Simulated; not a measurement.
Results at the PBE0-D4/def2-TZVP geometry: zero-point energy (PBE0-D4/def2-TZVP) 171.8 kJ/mol; LUMO energy (PBE0/def2-TZVPP) 0.24 eV; HOMO energy (B3LYP/def2-TZVPP) -7.47 eV.

Each molecule was computed in one conformer, which needn't be the lowest.

Which molecule gave them?
A. `C=C(F)C(F)(F)F`
B. `C=C(F)CF`
C. `F/C=C/C(F)(F)F`
D. `FC1CC1`

B. The others give `F/C=C/C(F)(F)F`: 131.8, -0.68, -8.37; `FC1CC1`: 193.9, 1.58, -7.98; `C=C(F)C(F)(F)F`: 130.8, -0.72, -8.33.

B3LYP here is the variant with VWN-RPA as its local correlation; programs differ in this.

Wall times of runs on species here: PBE0-D4/def2-TZVP vibrational analysis (4 runs), 61 s to 2.2 min each. They ran on 2 to 4 threads (processor not recorded), plus one NVIDIA H100 GPU for one of the runs. Some shared GPUs; development build.
